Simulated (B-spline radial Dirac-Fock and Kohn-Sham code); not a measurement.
**Elastic scattering of 1.5 keV electrons by the Md atom**

The computed values come from a B-spline atomic structure program: relativistic (Dirac) partial waves in the static field of the Dirac-Fock atom with Furness-McCarthy exchange, without polarisation or absorption potentials.

| θ (°) | dσ/dΩ (Å²/sr) | Sherman function |
| --- | --- | --- |
| 0 | 79.3 | 0.000 |
| 1 | 73.3 | 0.000 |
| 2 | 58.9 | 0.000 |
| 3 | 42.9 | 0.000 |
| 5 | 20.6 | 0.000 |
| 7 | 10.5 | 0.000 |
| 10 | 4.34 | -0.002 |
| 15 | 1.28 | -0.010 |
| 20 | 0.565 | -0.015 |
| 25 | 0.328 | -0.002 |
| 30 | 0.216 | 0.031 |
| 40 | 0.116 | 0.077 |
| 50 | 0.0594 | -0.020 |
| 60 | 0.0291 | -0.253 |
| 70 | 0.0347 | -0.059 |
| 80 | 0.0451 | 0.159 |
| 90 | 0.0268 | 0.337 |
| 100 | 0.00240 | 0.745 |
| 110 | 0.0163 | -0.415 |
| 120 | 0.0563 | -0.157 |
| 130 | 0.0624 | -0.079 |
| 140 | 0.0210 | -0.059 |
| 150 | 0.00585 | -0.319 |
| 160 | 0.0872 | -0.051 |
| 170 | 0.225 | -0.019 |
| 180 | 0.293 | 0.000 |

The total elastic cross section is 2.74 Å², the first transport cross section 0.568 Å² and the second, weighted with (3/2) sin²θ, 0.559 Å². The mean deflection is ⟨1 − cos θ⟩ = 0.207, and 8.6 % of the collisions scatter beyond 90°.

On this grid of angles the cross section has minima near 60°, 100°, 150°, from interference among the few low partial waves with large phase shifts.
